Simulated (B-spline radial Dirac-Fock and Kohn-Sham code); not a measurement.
**Magnetic form factor of the 3d shell of No⁸³⁺**

System: No⁸³⁺, configuration [Ar] 3d1.

Input file task.json (cfg lists n, l and occupation; rrms is the nuclear radius in fm):

```json
{"items": [{
  "Z": 102,
  "q": 83,
  "cfg": [[1, 0, 2], [2, 0, 2], [2, 1, 6], [3, 0, 2], [3, 1, 6], [3, 2, 1]],
  "A": 259,
  "rrms": 5.8989,
  "do": ["scatter"],
  "s": [0.0, 0.05, 0.1, 0.15, 0.2, 0.25, 0.3, 0.35, 0.4, 0.45, 0.5, 0.6, 0.7, 0.8, 0.9, 1.0, 1.1, 1.2, 1.4, 1.6, 1.8, 2.0, 2.5, 3.0, 3.5, 4.0, 5.0, 6.0],
  "pz": [0, 0.1, 0.15, 0.22, 0.32, 0.46, 0.68, 1.0, 1.5, 2.2, 3.2, 4.7, 6.8, 10.0, 15.0, 22.0, 32.0, 47.0, 69.0, 100.0, 150.0],
  "hv_scatter": [1000, 5000, 10000, 17479.3, 20000, 50000, 200000, 1000000]
}]}
```

Launch: `python xray_run.py task.json out`

These are calculated numbers from a radial B-spline solver; the model is Dirac-Fock orbitals of the configuration average with a finite nucleus. ⟨j_K⟩ is the integral of the 3d radial density with the spherical Bessel function j_K(4πsr), s = sin θ/λ.

```csv
s (Å⁻¹),⟨j0⟩,⟨j2⟩,⟨j4⟩
0,1.0000,0.0000,0.0000
0.05,0.9997,0.0001,0.0000
0.1,0.9989,0.0004,0.0000
0.15,0.9976,0.0010,0.0000
0.2,0.9957,0.0017,0.0000
0.25,0.9934,0.0027,0.0000
0.3,0.9904,0.0038,0.0000
0.35,0.9870,0.0052,0.0000
0.4,0.9831,0.0067,0.0000
0.45,0.9786,0.0085,0.0000
0.5,0.9737,0.0105,0.0000
0.6,0.9623,0.0150,0.0001
0.7,0.9491,0.0202,0.0002
0.8,0.9340,0.0260,0.0003
0.9,0.9172,0.0325,0.0004
1,0.8988,0.0396,0.0007
1.1,0.8788,0.0471,0.0010
1.2,0.8575,0.0551,0.0013
1.4,0.8112,0.0722,0.0024
1.6,0.7607,0.0902,0.0039
```

Radial moments of the shell: ⟨r²⟩ = 0.01448, ⟨r⁴⟩ = 0.0003487, ⟨r⁶⟩ = 1.258e-05 in powers of bohr.
